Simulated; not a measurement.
Reaction (cleavage of the Al–Sn bond): `[CH3][Al]([CH3])[SnH3]` + `O=C/C=C\O` → `[CH3][Al-]1([CH3])[O]C=CC=[O+]1` + `[SnH4]`

Computed with an electronic-structure code on PBE0-D4/def2-TZVP structures; ΔE is electronic, products minus reactants. CCSD(T)/CBS is the MP2 limit (def2-TZVPP, def2-QZVPP) plus CCSD(T) − MP2 in def2-TZVPP, frozen cores. Functionals use def2-TZVPP. B3LYP here is the variant with VWN-RPA as its local correlation; programs differ in this. Elements past krypton have def2 core potentials. For Sn outer-core shells are correlated without core-valence functions, which leaves a few kJ/mol of doubt a bond. Each species was taken in one conformer, which may not be the lowest.

Problem. Is it downhill or uphill in electronic energy at CCSD(T)/CBS, and by how much? (Estimate.)

Solution. The program gave: Downhill: ΔE = -49.7 kcal/mol.

Problem. What do these levels give: B3LYP-D4, ωB97X-V, B2PLYP, PBE0, CCSD/def2-TZVPP, CCSD/CBS(def2)? (Best estimate.)

Solution. Computed: B3LYP-D4 -52.0, ωB97X-V -52.4, B2PLYP -51.1, PBE0 -46.7, CCSD/def2-TZVPP -52.5, CCSD/CBS(def2) -50.7 kcal/mol.

Largest T1 diagnostic among the species: 0.018.

From PBE to PBE0 (25 % exact exchange), in def2-TZVPP and without D4, ΔE moves by −3.7 kcal/mol. The D4 term adds −2.5 kcal/mol with B3LYP and −1.4 kcal/mol with PBE0; it sums over pairs of atoms, weighted by their polarisabilities, and B3LYP, whose exchange is more repulsive, gets the larger term.

Wall-clock times of runs on species here (5 to 17 atoms): PBE0-D4/def2-TZVPP single point (4 runs), 0.6 to 3.5 s each on 2 to 4 threads, plus one NVIDIA H100 GPU for one of the runs; PBE0-D4/def2-TZVP vibrational analysis (2 runs), 22 to 84 s each on 2 threads. They ran on AMD EPYC 7R13 or Arm Neoverse V1 (where recorded). Some hosts and some GPUs were shared, so the times are rough. The program was a development build.
